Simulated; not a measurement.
Computed order of ionisation of chlorine. At each step one electron was removed from each of the four highest sub-shells of the ion before, moves of one valence electron (up to charge 6) and the configuration listed by NIST were tried, and the lowest configuration was kept. All-electron calculation, scalar-relativistic Kohn-Sham, PBE, spin-polarised, spherical densities, finite nucleus; Fermi nuclear charge, rms radius of each element as measured or else 0.836 A^(1/3) + 0.57 fm. Program: a radial shooting solver on a logarithmic mesh with Libxc functionals. Open shells are filled with parallel spins first.

| species | lowest configuration found | NIST configuration | margin to the next tried (eV) | IE (eV) | NIST IE (eV) | kind |
|---|---|---|---|---|---|---|
| Cl | [Ne] 3s2 3p5 | same | 12.063 | 13.047 | 12.968 | exp. |
| Cl+ | [Ne] 3s2 3p4 | same | 12.589 | 23.628 | 23.814 | exp. |
| Cl2+ | [Ne] 3s2 3p3 | same | 13.131 | 39.642 | 39.8 | semi-emp. |
| Cl3+ | [Ne] 3s2 3p2 | same | 8.910 | 53.303 | 53.2 | semi-emp. |
| Cl4+ | [Ne] 3s2 3p1 | same | 10.370 | 67.542 | 67.7 | semi-emp. |
| Cl5+ | [Ne] 3s2 | same | 12.281 | 96.874 | 96.94 | semi-emp. |
| Cl6+ | [Ne] 3s1 | same | 15.114 | 115.06 | 114.20 | exp. |
| Cl7+ | [Ne] | same | 208.58 | 348.95 | 348.31 | exp. |
| Cl8+ | [He] 2s2 2p5 | same | 57.951 | 401.48 | 400.85 | exp. |
| Cl9+ | [He] 2s2 2p4 | same | 55.149 | 455.21 | 456.7 | semi-emp. |
| Cl10+ | [He] 2s2 2p3 | same | 51.875 | 531.80 | 530.0 | semi-emp. |
| Cl11+ | [He] 2s2 2p2 | same | 24.507 | 593.28 | 591.6 | semi-emp. |
| Cl12+ | [He] 2s2 2p1 | same | 24.577 | 655.58 | 656.3 | semi-emp. |
| Cl13+ | [He] 2s2 | same | 26.090 | 747.63 | 750.2 | semi-emp. |

Reference values: NIST Atomic Spectra Database (exp. = measured, semi-emp. = semi-empirical, theory = theoretical value adopted there). Open shells are spherical and high-spin; term and fine-structure splittings are not resolved.

Timing: 15 timed runs behind this took 0.09 to 7.3 s of wall time each (median 0.12 s), on one thread (processor not recorded).
